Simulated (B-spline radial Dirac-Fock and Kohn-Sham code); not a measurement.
Method: ΔSCF Dirac-Fock with Breit, self-energy and vacuum polarisation, finite nucleus, configuration average. Computed with an atomic code on a B-spline grid. Free atoms and ions in their tabulated ground configurations, energies from the vacuum level.

Question: Order these levels by binding energy, lowest first.
A. Sr 2s
B. Pb⁵⁺ 3d3/2
C. Fr⁶⁺ 3s
D. Os³⁺ 3p1/2
E. Bi⁺ 3s
F. Am⁺ 3d5/2

Answer: A (2230.8 eV), B (2657.3 eV), D (2841.1 eV), F (3904.4 eV), E (4023.9 eV), C (4733.0 eV).

Question: Order these levels by binding energy, lowest first.
A. Th⁵⁺ 4p1/2
B. Eu⁴⁺ 3d5/2
C. Gd 3p3/2
D. Sb⁴⁺ 3p3/2
E. Eu⁷⁺ 3d3/2
F. Pr⁵⁺ 3p3/2

Answer: D (822.9 eV), B (1196.9 eV), A (1236.5 eV), E (1279.5 eV), F (1331.9 eV), C (1560.3 eV).

Question: Order these levels by binding energy, lowest first.
A. V⁴⁺ 2s
B. Hs⁺ 5s
C. Sm⁵⁺ 3p1/2
D. Cf⁷⁺ 4f7/2
E. As⁴⁺ 2s
F. At⁷⁺ 4p1/2

Answer: D (644.1 eV), B (679.5 eV), A (704.4 eV), F (1002.7 eV), E (1598.7 eV), C (1635.8 eV).

Question: Order these levels by binding energy, lowest first.
A. Db³⁺ 6s
B. Fr⁴⁺ 5d3/2
C. Mo²⁺ 4s
D. Re³⁺ 5p3/2
E. Rb⁶⁺ 4p
F. Os⁶⁺ 5p3/2

Answer: D (81.87 eV), C (95.66 eV), E (97.26 eV), B (109.5 eV), A (122.1 eV), F (132.9 eV).
